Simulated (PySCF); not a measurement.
Intended: HCl, charge +1, doublet, geometry from GFN2-xTB (a state made from the parent by changing its charge; the spin is typed, not shown lowest), PySCF with B3LYP/6-31G.

Input for PySCF:
```python
from pyscf import gto, scf, dft

mol = gto.Mole()
mol.atom = '''
    Cl   -0.000000   -0.000000   -0.073934
    H     0.000000    0.000000    1.256873
'''
mol.basis = '6-31g'
mol.charge = 2
mol.spin = 1
mol.verbose = 4
mol.build()

mf = dft.UKS(mol)
mf.xc = 'b3lyp'
mf.kernel()
```

Output, abridged:

```
Traceback (most recent call last):
  File "input.py", line 12, in <module>
  File "site-packages/pyscf/gto/mole.py", line 2604, in build
  File "site-packages/pyscf/gto/mole.py", line 2392, in nelec
RuntimeError: Electron number 16 and spin 1 are not consistent
Note mol.spin = 2S = Nalpha - Nbeta, not 2S+1
```

**Question.** Diagnose this run.

**Answer.** The charge was typed as 2. The program stops before any SCF cycle: `RuntimeError: Electron number 16 and spin 1 are not consistent`. Mend: charge=1.
```diff
 mol.basis = '6-31g'
-mol.charge = 2
+mol.charge = 1
 mol.spin = 1
```
The mended run converges to -460.30576 Eh.
